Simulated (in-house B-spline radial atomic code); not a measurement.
Settings and results of a run for Tc8+. Level of theory: scalar-relativistic (X2C) HSE06, spin-polarised, spherical fractional occupations, Fermi nucleus of rms radius 4.41117 fm; calculated with a B-spline radial code for spherical atoms.

Command:
```bash
python run_scf.py task.json out
```
Settings (nuclear radius in fm, mass in u):
```
Z                43
configuration    [Ar] 3d10 4s2 4p5
hamiltonian      x2c
method           hse06
spin_polarised   True
nucleus          fermi
rms_radius       4.41117
atomic_mass      96.90636
speed_of_light   137.035999084
```

Output (hartree, bohr):
```
 radial grid: 65 intervals, B-splines of order 8, outer radius 11.954 bohr

 iter        energy (Eh)    residual
    1       -4259.567648    6.91e-01
    2       -4265.848650    4.42e-01
    3       -4267.646600    1.07e-01
    4       -4267.763643    2.40e-02
    5       -4267.769584    1.37e-02
    6       -4267.771507    4.88e-04
    7       -4267.771510    3.55e-05
    8       -4267.771510    9.53e-07
    9       -4267.771510    1.93e-08

 total energy                     -4267.77151
 kinetic                            4434.0940
 electron-nucleus                 -10144.2024
 Hartree                            1567.1887
 exact exchange                      -30.2431
 exchange-correlation                -94.6087

 orbital      occ     eigenvalue          <r>       <r^2>       <1/r>       r_max
 1s up      1.000      -773.6210    0.0337716  0.00155048     46.2471     0.02168
 1s down    1.000      -773.6109    0.0337713  0.00155045     46.2475     0.02168
 2s up      1.000      -115.3237     0.149066   0.0262601     10.3765       0.126
 2s down    1.000      -115.3177     0.149062   0.0262583     10.3766       0.126
 2p up      3.000      -103.6936     0.130137   0.0207067     9.82486      0.1006
 2p down    3.000      -103.6830     0.130142   0.0207079     9.82444      0.1006
 3s up      1.000       -24.3650     0.413557    0.195898     3.55144      0.3716
 3s down    1.000       -24.3523     0.413541    0.195851     3.55081      0.3717
 3p up      3.000       -20.5124     0.414314    0.199606     3.33653       0.365
 3p down    3.000       -20.4964     0.414359    0.199616     3.33555      0.3652
 3d up      5.000       -14.2750     0.396633     0.18833     3.09449       0.311
 3d down    5.000       -14.2630     0.396424    0.188055     3.09531       0.311
 4s up      1.000        -7.2691     0.998992     1.12072     1.37979      0.9254
 4s down    1.000        -7.1774     0.999574      1.1227     1.38009      0.9244
 4p up      3.000        -6.0849      1.06766     1.28688     1.26277      0.9802
 4p down    2.000        -5.9683      1.07135     1.29668     1.25888      0.9812
```


Caution: exact exchange at fractional occupations of open shells leaves self-interaction of up to several eV.

One-electron X2C: radii and densities carry no picture-change correction, so inner-shell <1/r> comes out high (for 1s by about 2 % at Z = 33, 5 % at 54, 10 % at 75, 30 % at 118) and <r> low.

Timing: the calculation behind this took 0.42 s of wall time on one thread (processor not recorded).
